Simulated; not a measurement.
## A barrier at the coupled-cluster level

Start structure (CH5NOSi, singlet), relaxed at PBE0-D4/def2-TZVP:

H1  (-0.793, -0.304, -2.193)
Si2  (0.312, -0.362, -1.208)
C3  (-0.467, -0.277, 0.548)
N4  (-0.112, 0.739, 1.369)
O5  (-1.259, -1.141, 0.872)
H6  (1.037, -1.650, -1.315)
H7  (1.257, 0.765, -1.449)
H8  (0.544, 1.443, 1.084)
H9  (-0.518, 0.789, 2.291)
(Å)

The step: CH₅NOSi ([NH2][C]([O])[SiH3]) → CH₅NOSi ([NH2][C]([OH])[SiH2]); bonds formed: H1–O5; bonds broken: H1–Si2. Computed with an electronic-structure code (basis: def2-TZVPP and def2-QZVPP); correlated methods freeze the cores. Extrapolation: Hartree–Fock as exp(−7.88 √X), correlation as X^−2.97. Energies below are by CCSD(T) at an estimated basis limit (MP2 extrapolated from triple and quadruple zeta, plus CCSD(T) − MP2 in triple zeta).

(1) What are the electronic barrier and the energy of the step, from the start structure to the end structure? (An estimate is asked for; the value comes from the calculation.)

The T1 diagnostic stays at or below 0.020.

Answers

(1) The calculation gives: Barrier 2.304 eV; step energy 1.474 eV (uphill); reverse barrier, their difference, 0.830 eV. Barrier and step energy count from the start structure, the reverse barrier from the end structure.

The saddle point: One imaginary mode of 1402i cm⁻¹.
```
  pair  start (Å)  saddle (Å)  end (Å)
 H1–O5       3.21        1.26     0.96
H1–Si2       1.48        1.83     2.73
```

Zero-point energy (harmonic, PBE0-D4): ZPE is 1.650 eV at the start and 1.592 eV at the saddle, so the barrier goes from 2.304 to 2.245 eV.

First-order rate constant out of the start structure at 898 K by transition-state theory, with harmonic vibrational free energies alone and no tunnelling: ΔA‡ = 2.376 eV, so k = (kB T/h) exp(−ΔA‡/kB T) ≈ 10^0 s⁻¹ (an order of magnitude at best: rotation, the number of equivalent paths and anharmonicity are left out).

Labels in which every atom is bracketed show which atoms are joined, not bond orders.

For scale, one of the runs: CCSD(T)/def2-TZVPP, 205 basis functions, launched by `dft run in.yaml --threads 4 --pin off --events-out ev --progress --plain --max-ram 9574MiB`. The run took 46 s on 4 CPU threads of an Arm Neoverse V2 (shared host), with 2.7 GiB of host memory at its peak.
